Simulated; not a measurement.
Species: neutral thorium. Configuration: [Rn] 6d2 7s1.5 7p0.5 (fractional occupations, a model configuration). All-electron calculation, scalar-relativistic Kohn-Sham, PBE, spin-polarised, spherical densities, finite nucleus; open shells are filled with parallel spins first (spin-orbit coupling, left out, can overturn this in heavy ions); Fermi nuclear charge, rms radius 5.7848 fm. Program: a radial shooting solver on a logarithmic mesh with Libxc functionals.

X-ray form factor f0, the Fourier transform of the density (f0(0) = 90):

| sin(theta)/lambda (1/angstrom) | f0 (electrons) |
|---|---|
| 0.05 | 88.060 |
| 0.1 | 83.870 |
| 0.15 | 79.316 |
| 0.2 | 74.939 |
| 0.25 | 70.807 |
| 0.3 | 66.952 |
| 0.4 | 60.126 |
| 0.5 | 54.289 |
| 0.6 | 49.173 |
| 0.8 | 40.737 |
| 1 | 34.346 |
| 1.25 | 28.212 |
| 1.5 | 23.383 |
| 2 | 17.049 |

The run behind this took 0.2 s of wall time on one thread (processor not recorded).
